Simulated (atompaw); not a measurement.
# Reading a pseudo-wave (actinium)

Columns: radius, all-electron u(r) and pseudo u(r) of the 6s shell (level -40.65 eV) of actinium in the configuration [Xe] 4f14 5d10 6s2 6p6 6d1 7s2 7p0; PBEsol, scalar-relativistic, PAW (atompaw) scheme, atompaw 4.2.0.5.

| r (bohr) | all-electron | pseudo |
| --- | --- | --- |
| 0.115 | -0.2569 | 0.1980 |
| 0.231 | 0.3117 | 0.3916 |
| 0.346 | 0.1486 | 0.5715 |
| 0.462 | -0.3418 | 0.7358 |
| 0.577 | -0.5299 | 0.8769 |
| 0.692 | -0.3915 | 0.9932 |
| 0.808 | -0.0806 | 1.0828 |
| 0.923 | 0.2571 | 1.1432 |
| 1.038 | 0.5459 | 1.1753 |
| 1.154 | 0.7573 | 1.1805 |
| 1.269 | 0.8866 | 1.1609 |
| 1.385 | 0.9478 | 1.1194 |
| 1.500 | 0.9554 | 1.0607 |
| 1.615 | 0.9252 | 0.9887 |
| 1.731 | 0.8694 | 0.9068 |
| 1.846 | 0.7995 | 0.8209 |
| 1.962 | 0.7219 | 0.7334 |
| 2.077 | 0.6434 | 0.6488 |
| 2.192 | 0.5671 | 0.5691 |
| 2.308 | 0.4946 | 0.4950 |
| 2.423 | 0.4287 | 0.4287 |
| 2.538 | 0.3693 | 0.3693 |
| 2.654 | 0.3159 | 0.3159 |
| 2.769 | 0.2694 | 0.2694 |
| 2.885 | 0.2286 | 0.2286 |
| 3.000 | 0.1936 | 0.1936 |

(1) How many radial nodes do the two functions have?

(2) At about which radius was the pseudo-wave matched?

(3) Is the pseudo-wave norm-conserving?

## Answers

(1) The all-electron 6s function has n − l − 1 = 5 (the table is too coarse to show those close to the nucleus); the pseudo-wave has 0, since the states of the same l below it are removed with the core.

(2) 2.45 bohr. The columns agree to 0.0005 from 2.31 bohr on; several derivatives are matched, so the curves merge somewhat inside the radius.

(3) No, it belongs to a PAW set: the norm inside the radius is not constrained, and the difference is carried by the augmentation charge.

The atompaw run behind this needed 46 s of wall time on one thread (processor not recorded).
